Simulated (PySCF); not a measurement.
Species: CH₉Ge₃N.
Structure used (PBE0-D3(BJ)/def2-SVP), in Å, numbered top down from 1:
```
atom  x, y, z in Å
N1    -0.6041   -2.4954    0.9632
C2    -0.9878   -1.7516    0.0124
Ge3   -0.0873   -0.1421   -0.7187
Ge4   -1.4406    1.8185   -0.2560
Ge5    2.1215    0.0539    0.2782
H6     0.2959   -2.1823    1.3489
H7    -1.9501   -2.0134   -0.4687
H8     0.0240   -0.3091   -2.2504
H9    -2.8548    1.6539   -0.8437
H10   -0.7863    3.0682   -0.8743
H11   -1.5530    2.0193    1.2666
H12    2.2985   -1.0281    1.3648
H13    2.2952    1.4287    0.9476
H14    3.2232   -0.1359   -0.7784
```

The calculation used core-valence-separated Tamm–Dancoff BHandHLYP/aug-pcX-1 (pcseg-1 on H, def2-SVPD on Ge) in PySCF, non-relativistic, gas phase, PBE0-D3(BJ)/def2-SVP geometry. No empirical shift is added; at this level the pattern usually sits a few eV under experiment.

List the nitrogen K-edge absorption lines.

```
E (eV)       f  core hole on  main final orbital
395.77  0.0605            N1         LUMO (68 %)
400.10  0.0173            N1       LUMO+2 (45 %)
401.06  0.0021            N1       LUMO+1 (53 %)
401.27  0.0004            N1       LUMO+4 (37 %)
401.54  0.0017            N1       LUMO+4 (33 %)
401.64  0.0064            N1              spread
401.84  0.0058            N1       LUMO+5 (32 %)
```

The first line with a tenth or more of the strongest one's intensity is at 395.77 eV (f = 0.061), with the hole on N1 (C=N nitrogen). It is also the strongest listed.

What does the C 1s absorption edge look like?

| E (eV) | f | core hole on | main final orbital | polarisation |
| --- | --- | --- | --- | --- |
| 282.66 | 0.0657 | C2 | LUMO (58 %) | normal to the local trigonal plane |
| 286.22 | 0.0293 | C2 | LUMO+4 (30 %) | in the local trigonal plane |
| 287.18 | 0.0260 | C2 | spread | in the local trigonal plane |
| 287.47 | 0.0004 | C2 | LUMO+1 (42 %) | – |
| 287.55 | 0.0036 | C2 | LUMO+3 (33 %) | normal to the local trigonal plane |
| 287.95 | 0.0040 | C2 | LUMO+5 (35 %) | mixed |
| 288.40 | 0.0028 | C2 | spread | mixed |

The first line with a tenth or more of the strongest one's intensity is at 282.66 eV (f = 0.066), with the hole on C2 (C=N carbon), polarised normal to the local trigonal plane: a 1s→π* resonance. It is also the strongest listed.

Roots within 0.03 eV whose holes lie on the same, on equivalent or on shared atoms are summed into one line, and the highest roots are left out, as the search may have cut off their partners. Final orbitals are the ground state's empty Kohn–Sham orbitals. A dash: too weak, shared between unlike atoms, or no plane or axis to refer to.

What length of transition dipole belongs to the line at 395.77 eV?

From f = (2/3) ΔE |μ|² in atomic units, with ΔE = 14.544 Eh and f = 0.0605: |μ| = 0.079 au = 0.20 D.

The ionisation thresholds weren't computed; near and above them a finite basis only mimics Rydberg series and continuum. Relativistic effects, spin–orbit coupling among them, are left out although an element past zinc is present.

One conformer stands for the species.

Time and hardware: the PySCF run behind this (14 atoms in its input) took 47 s on one thread of Arm Neoverse N1, with a peak memory of 0.98 GiB. The host was shared with other jobs.
